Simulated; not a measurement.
Values are calculated unless marked as measured or tabulated.
All-electron atom: Re2+ in [Xe] 4f14 5d5.

Code: a radial shooting solver on a logarithmic mesh with Libxc functionals. Model: Dirac Kohn-Sham, PBEsol, spin-unpolarised, spherical densities, point nucleus; open shells are shared between the two j in proportion to 2j + 1.

Energy parts (hartree):
part                       energy
total                 -16711.9714
kinetic                18902.2287
electron-nucleus      -41774.7850
Hartree                 6488.1745
exchange-correlation    -327.5895

Orbitals (lengths in bohr, moments of r in powers of bohr; r(max) is where P^2 peaks; r(90%) holds 90 % of the orbital's charge):
orbital  occ.  eigenvalue (hartree)   r(max)      <r>  r(90%)   <1/r>
1s1/2       2             -2629.555  0.01124  0.01804  0.0329   88.79
2s1/2       2             -456.1026  0.06473  0.07559   0.118   21.64
2p1/2       2             -436.4403  0.04803  0.06247   0.104   21.60
2p3/2       4             -383.5562  0.05497  0.07055   0.115   18.04
3s1/2       2             -106.0488   0.1823   0.1970   0.290   7.943
3p1/2       2             -97.27874   0.1705   0.1870   0.281   7.857
3p3/2       4             -85.79550   0.1848   0.2019   0.302   6.934
3d3/2       4             -71.07380   0.1445   0.1765   0.275   6.830
3d5/2       6             -68.58073   0.1485   0.1811   0.281   6.613
4s1/2       2             -22.60104   0.4131   0.4405   0.633   3.343
4p1/2       2             -18.94488   0.4125   0.4451   0.648   3.233
4p3/2       4             -16.26246   0.4424   0.4786   0.696   2.911
4d3/2       4             -10.26274   0.4382   0.4935   0.740   2.699
4d5/2       6              -9.76716   0.4476   0.5049   0.756   2.622
4f5/2       6              -2.21343   0.4141   0.5762   0.947   2.180
4f7/2       8              -2.12108   0.4190   0.5850   0.963   2.148
5s1/2       2              -3.73732   0.9383    1.037    1.49   1.307
5p1/2       2              -2.63194    1.003    1.137    1.66   1.177
5p3/2       4              -2.22716    1.087    1.238    1.81   1.063
5d3/2       2              -0.80981    1.385    1.747    2.70  0.7442
5d5/2       3              -0.77350    1.427    1.803    2.79  0.7190
6s1/2       0              -0.73652    2.392    2.696    3.89  0.4724
6p1/2       0              -0.52013    2.825    3.223    4.68  0.3920
6p3/2       0              -0.47578    3.064    3.471    5.02  0.3625

The highest occupied level is 5d5/2 at -21.048 eV. For comparison, the ionisation energy in NIST's Atomic Spectra Database is 27 eV (theoretical). In exact Kohn-Sham theory the highest level is minus the ionisation energy, but local and semilocal functionals leave it too shallow, through self-interaction and a potential that decays too fast; potentials with the right tail come closer.

Beside tabulated values, note that spin-unpolarised runs miss the spin-polarisation part of the exchange energy of open shells.

Cost: the run behind this took 0.22 s on one thread (processor not recorded).
